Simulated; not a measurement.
Born–Oppenheimer molecular dynamics of BCl2H3OS (8 atoms, charge 0, multiplicity 1). It starts at the highest image of a converged band, a first-order saddle point between two minima.

All numbers below come from an electronic-structure code, RKS B3LYP-D4/cc-pVDZ.

```yaml
ensemble: NVE (velocity Verlet)
time_step: 0.5 fs
steps_asked: 200
starting_velocities_drawn_for: 100 K
seed: 8523
```

First frame:

```xyz
8
Properties=species:S:1:pos:R:3
B 0.154 0.273 0.201
O -0.078 -0.164 1.640
H -0.945 -0.598 1.731
Cl 1.686 -0.386 -0.496
Cl -1.361 0.079 -0.799
S 0.310 2.264 0.779
H 1.630 2.215 1.100
H -0.071 1.123 1.835
```

What does the run give?

All steps were run.

| Item | Value |
| --- | --- |
| steps done | 200 |
| time covered | 100 fs |
| mean temperature over the second half | 406 K |
| spread of the potential energy over the second half | 7.2 meV per atom |
| mean potential energy of the second half above the start | -29.8 meV per atom |

The conserved energy stayed within 0.34 meV per atom of its start (net change -0.2 meV per atom), so the integration is sound. The kinetic energy rose, since the run started high on the potential surface and went downhill. It ends in pieces (BCl2HS + H2O), so much of that is their flight and rotation, not heat. A run of 0.1 ps of so small a system gives no equilibrium averages. The orbitals stay closed-shell, which can raise the energy where a bond breaks towards radicals; this wasn't checked here.

What happens to the structure?

Between its relaxed ends the band would form B1–S6, O2–H8 and break S6–H8. These pairs go: B1–S6 2.08 → 1.86 Å, O2–H8 1.30 → 0.95 Å, S6–H8 1.60 → 3.84 Å. In the last frame they stand as after the step (other bonds may differ from the relaxed reactants and products). Also parted: B1–O2 1.52 → 2.49 Å. It ends as BCl2HS + H2O. Pairs count as bonded within 1.25 times the sum of covalent radii (0.12 Å more for H–H). Another seed would give other details.

How do temperature and energy run in time?


| time (fs) | T (K) | potential energy less start (eV) | conserved less start (meV/atom) |
| --- | --- | --- | --- |
| 0.0 | 100 | 0.000 | 0.00 |
| 8.0 | 50 | 0.039 | 0.02 |
| 16.0 | 244 | -0.112 | 0.02 |
| 24.0 | 382 | -0.219 | 0.05 |
| 32.0 | 589 | -0.382 | -0.24 |
| 40.0 | 438 | -0.264 | -0.23 |
| 48.0 | 518 | -0.323 | 0.14 |
| 56.0 | 411 | -0.241 | 0.03 |
| 64.0 | 451 | -0.274 | -0.26 |
| 72.0 | 422 | -0.251 | -0.10 |
| 80.0 | 320 | -0.170 | 0.05 |
| 88.0 | 428 | -0.254 | -0.01 |
| 96.0 | 305 | -0.160 | -0.08 |

The run took 8.2 min on 2 threads of Arm Neoverse V2, with other jobs on the host, peak memory 0.22 GiB.
